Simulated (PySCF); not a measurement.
**CH10GeO2Si2**

The system: CH10GeO2Si2, a small molecule; neutral, singlet. The structure, one conformer, was relaxed in the gas phase by PBE0-D3(BJ)/def2-SVP. No frequency run checks that it is a minimum.

SMILES: CO[SiH]([GeH3])O[SiH3]

```xyz
16

Si    0.157   -0.647    0.528
O    -0.210    0.931    0.888
Si   -1.139    2.245    0.486
Ge   -1.725   -1.776   -0.378
O     1.317   -0.732   -0.654
C     2.629   -0.255   -0.519
H     0.689   -1.239    1.792
H    -0.348    3.187   -0.360
H    -1.560    2.939    1.736
H    -2.351    1.804   -0.270
H    -2.129   -1.142   -1.721
H    -1.407   -3.264   -0.612
H    -2.930   -1.684    0.580
H     3.232   -0.632   -1.358
H     3.100   -0.596    0.422
H     2.663    0.849   -0.538
```
Atoms count from 1 in this order.

Shieldings: GIAO PBE0/pcSseg-1. Shifts are against computed references at the same level: C TMS (σ 184.4 ppm), H TMS (σ 31.27 ppm), Si TMS (σ 352.0 ppm). Core levels by delta-SCF with SCAN, pcX-2 on the ionised atom and pcseg-1 elsewhere, spin-free X2C (2p3/2 is the spin-free 2p value less a third of a first-order spin-orbit splitting); from the vacuum level, for chosen atoms.

Problem. Give the NMR and core-level values of the distinct atoms.

Solution. 
```csv
atoms,bonded to,σ (ppm),δ (ppm),core level (eV)
Si1,1 Ge + 2 O + 1 H,356.3,-4.3,2p3/2 107.44
O2,2 Si,279.1,-,1s 537.76
Si3,1 O + 3 H,389.9,-37.9,2p3/2 107.58
Ge4,1 Si + 3 H,1693.2,-,-
O5,1 C + 1 Si,280.6,-,1s 538.00
C6,1 O + 3 H,129.8,54.6,1s 292.37
H7,1 Si,25.86,5.41,-
H8 H9 H10,1 Si,26.25,5.02,-
H11 H12 H13,1 Ge,27.88,3.39,-
H14 H15 H16,1 C,27.50,3.77,-
```

Values are those of this one static structure, with the three H of a rotating XH3 group averaged; atoms that internal rotation interchanges would show their mean in an NMR spectrum.

Problem. By CAM-B3LYP/def2-SVPD (TDDFT singlets, Tamm-Dancoff triplets, ionisation by delta-SCF), where does absorption start, and what does vertical ionisation take?

Solution. The lowest singlet lies at 6.80 eV (f 0.014), the strongest of the first 6 at 7.89 eV (f 0.282), the lowest triplet at 6.19 eV; vertical ionisation takes 9.86 eV.

Shieldings and excitations lack spin-orbit coupling, which matters at and next to atoms heavier than Zn.

Timing: 3 timed runs behind this (inputs of 16 atoms) took 43 s to 6 min of wall time each, on one thread of Arm Neoverse V1. For example: PBE0/pcSseg-1 NMR shielding, 43 s; TDDFT CAM-B3LYP/def2-SVPD, 6 min. The times give a sense of scale, and aren't a controlled comparison. The hosts were shared with other jobs, which can slow a run.
